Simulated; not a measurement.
Nb3C3, relaxed as a doublet with UKS PBE0-D4/def2-SVP, starting from the GFN1-xTB geometry. Force threshold 0.02 eV/Å.

In the def2 sets Nb takes a core potential; there is no spin–orbit coupling. The structure comes from a short search, and lower isomers may exist.

Start:

```xyz
6

Nb    0.841   -1.138    0.479
Nb    0.928    0.379   -1.635
Nb    0.975    1.440    0.807
C    -0.768    0.277    1.265
C    -1.164   -0.240    0.127
C    -0.813   -0.718   -1.043
```

| step | energy (eV) | largest force component (eV/Å) | SCF passes |
| --- | --- | --- | --- |
| 1 | -7747.5642 | 3.530 | 159 |
| 2 | -7747.9650 | 4.771 | 54 |
| 3 | -7748.5807 | 0.782 | 52 |
| 4 | -7748.6232 | 0.373 | 50 |
| 5 (rejected) | -7748.5517 | 1.154 | 52 |
| 6 | -7748.6408 | 0.099 | 46 |
| 7 | -7748.6415 | 0.034 | 48 |
| 8 | -7748.6416 | 0.009 | 28 |

Force components are those of the run's own axes.

End:

```xyz
6

Nb    0.837   -1.080    0.452
Nb    0.820    0.336   -1.528
Nb    0.865    1.333    0.773
C    -0.717    0.271    1.329
C    -1.041   -0.086    0.057
C    -0.764   -0.774   -1.082
```

By distances, no bond broke or formed. The bond that changes most is Nb2–C5, from 2.80 to 2.48 Å (atoms count from 1).

No frequencies were taken in this run, so the end may be a saddle point.

It took 48 s on 4 threads of Arm Neoverse V2 on a shared host.
